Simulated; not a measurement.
```yaml
crystal:
  periodic: [false, false, false]
  atoms:
    - {symbol: As, position_ang: [0.005778, 0.005062, 1.982065]}
    - {symbol: C, position_ang: [3.237253, -0.013855, 0.080172]}
    - {symbol: H, position_ang: [4.349551, 1.667466, 0.591797]}
    - {symbol: H, position_ang: [2.911546, -0.017146, -1.975347]}
    - {symbol: H, position_ang: [4.334370, -1.702753, 0.599573]}
    - {symbol: C, position_ang: [-1.606063, 2.810517, 0.087109]}
    - {symbol: H, position_ang: [-1.453992, 2.527249, -1.969087]}
    - {symbol: H, position_ang: [-0.688511, 4.605772, 0.597971]}
    - {symbol: H, position_ang: [-3.614844, 2.933896, 0.611895]}
    - {symbol: C, position_ang: [-1.630407, -2.795978, 0.101501]}
    - {symbol: H, position_ang: [-3.640427, -2.898484, 0.626049]}
    - {symbol: H, position_ang: [-0.729227, -4.596625, 0.622421]}
    - {symbol: H, position_ang: [-1.475007, -2.525139, -1.956120]}
basis:
  gaussian: {orbitals: "6-31G*"}
hamiltonian: {xc: {name: CAM-B3LYP}, dispersion: d3bj}
scf: {omitted_lower_state_checks: [starts]}
output: {forces: true}
```

```sh
$ dft run in.yaml --threads 2 --pin off --events-out ev --progress --plain --max-ram 4352MiB
```

Output, abridged:

```
Functional definition: CAM-B3LYP
1063 factors; integrals over basis functions are off by at most 2.2e-4 eV
355 factors; integrals over basis functions are off by at most 2.5e-5 eV
mean field evaluation 1: about -64034.7801 eV, gradient 3.7e1 eV
mean field evaluation 2: about -63992.5389 eV, gradient 9.0e1 eV
mean field evaluation 4: about -64042.2317 eV, gradient 2.6e1 eV
mean field evaluation 8: about -64042.2559 eV, gradient 2.6e1 eV
mean field -64045.15377809 eV, -2353.6159899802 hartree, gradient 2.4e-5 eV, S^2 0.000000; 0 other end points of the search recorded, 0 dependent functions left out
reference -64045.15403238 eV, -2353.6159993253 hartree; 30, 30 occupied and 68, 68 virtual orbitals, 1063 factors
Total energy: -64045.33247604 eV, -2353.6225570091 hartree
Atom 0 at     0.005778     0.005062     1.982065 Å, force    -0.005470    -0.004730    -1.851093 eV/Å
Atom 1 at     3.237253    -0.013855     0.080172 Å, force     1.799460    -0.010322    -0.934729 eV/Å
Atom 2 at     4.349551     1.667466     0.591797 Å, force    -1.726784    -2.651208    -0.831955 eV/Å
Atom 3 at     2.911546    -0.017146    -1.975347 Å, force     0.548908     0.005016     3.231082 eV/Å
Atom 4 at     4.334370    -1.702753     0.599573 Å, force    -1.702841     2.662799    -0.844210 eV/Å
Atom 5 at    -1.606063     2.810517     0.087109 Å, force    -0.896860     1.562291    -0.931045 eV/Å
Atom 6 at    -1.453992     2.527249    -1.969087 Å, force    -0.257385     0.477321     3.232184 eV/Å
Atom 7 at    -0.688511     4.605772     0.597971 Å, force    -1.460277    -2.807250    -0.830659 eV/Å
Atom 8 at    -3.614844     2.933896     0.611895 Å, force     3.153815    -0.171111    -0.852620 eV/Å
Atom 9 at    -1.630407    -2.795978     0.101501 Å, force    -0.910587    -1.559100    -0.923019 eV/Å
Atom 10 at    -3.640427    -2.898484     0.626049 Å, force     3.155566     0.138182    -0.852118 eV/Å
Atom 11 at    -0.729227    -4.596625     0.622421 Å, force    -1.434655     2.815740    -0.846406 eV/Å
Atom 12 at    -1.475007    -2.525139    -1.956120 Å, force    -0.262890    -0.457627     3.234589 eV/Å
Dipole moment:     0.000830     0.000741     0.290608 e Å
Checks for a lower state left out: starts
```

What is wrong with this run?

The coordinates are in bohr but typed as ångström. The run converged. The result belongs to that input, not to the species as meant.

Cost: the calculation behind this (13 atoms in its input) took 3.3 s (wall time) on 2 threads of Intel Xeon Platinum 8375C. The host was shared, so the time is rough. The program was a development build.
